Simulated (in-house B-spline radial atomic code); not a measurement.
Successive ionisation energies of mendelevium; each step leads to the configuration of the next row (after the last: [Ar] 3d10 4s2 4p1). NIST's values go from ground level to ground level; the uncertainty of those that are theory runs from under 0.1 % in few-electron ions to several per cent in heavy many-electron ones. Computed with a radial B-spline atomic code at the basis-set limit: non-relativistic Hartree-Fock, average of the configuration, point nuclei.

This level leaves out relativity, spin-orbit splitting included, which matters for heavy ions.

```csv
ion,configuration,ionisation energy (eV),tabulated value (eV),tabulated kind,computed minus tabulated (eV),highest orbital,largest mean radius (bohr)
Md50+,[Kr] 4d10 4f5,2762.0,2680,tabulated theory,82,4f,0.3057
Md51+,[Kr] 4d10 4f4,2848.0,2760,tabulated theory,88,4f,0.30443
Md52+,[Kr] 4d10 4f3,?,?,tabulated theory,?,?,?
Md53+,[Kr] 4d10 4f2,3022.8,2950,tabulated theory,73,4f,0.30189
Md54+,[Kr] 4d10 4f1,3111.8,3050,tabulated theory,62,4f,0.30062
Md55+,[Kr] 4d10,?,?,tabulated theory,?,?,?
Md56+,[Kr] 4d9,3608.6,3592,tabulated theory,17,4d,0.29833
Md57+,[Kr] 4d8,3690.0,3675,tabulated theory,15,4d,0.2973
Md58+,[Kr] 4d7,3772.1,3762,tabulated theory,10,4d,0.29628
Md59+,[Kr] 4d6,3854.7,3845,tabulated theory,10,4d,0.29526
Md60+,[Kr] 4d5,3937.9,3926,tabulated theory,12,4d,0.29425
Md61+,[Kr] 4d4,4021.7,4109,tabulated theory,-87,4d,0.29325
Md62+,[Kr] 4d3,?,?,tabulated theory,?,?,?
Md63+,[Kr] 4d2,4191.1,4286,tabulated theory,-95,4d,0.29126
Md64+,[Kr] 4d1,4276.6,4371,tabulated theory,-94,4d,0.29027
Md65+,[Ar] 3d10 4s2 4p6,4599.5,4720,tabulated theory,-121,4p,0.28929
Md66+,[Ar] 3d10 4s2 4p5,4680.6,4800,tabulated theory,-119,4p,0.28846
Md67+,[Ar] 3d10 4s2 4p4,4762.2,4890,tabulated theory,-128,4p,0.28763
Md68+,[Ar] 3d10 4s2 4p3,4844.2,4970,tabulated theory,-126,4p,0.28681
Md69+,[Ar] 3d10 4s2 4p2,4926.6,5580,tabulated theory,-653,4p,0.286
```

(1) Fill in the row of Md52+.

(2) Fill in the row of Md55+.

(3) Fill in the row of Md62+.

Results:

(1) ionisation energy (eV): 2934.9; tabulated value (eV): 2860; computed minus tabulated (eV): 75; highest orbital: 4f; largest mean radius (bohr): 0.30316.

(2) ionisation energy (eV): 3527.7; tabulated value (eV): 3513; computed minus tabulated (eV): 15; highest orbital: 4d; largest mean radius (bohr): 0.29936.

(3) ionisation energy (eV): 4106.1; tabulated value (eV): 4194; computed minus tabulated (eV): -88; highest orbital: 4d; largest mean radius (bohr): 0.29225.

Time and hardware: 21 timed runs behind this took 0.03 to 0.17 s of wall time each (median 0.07 s), on one thread (processor not recorded).
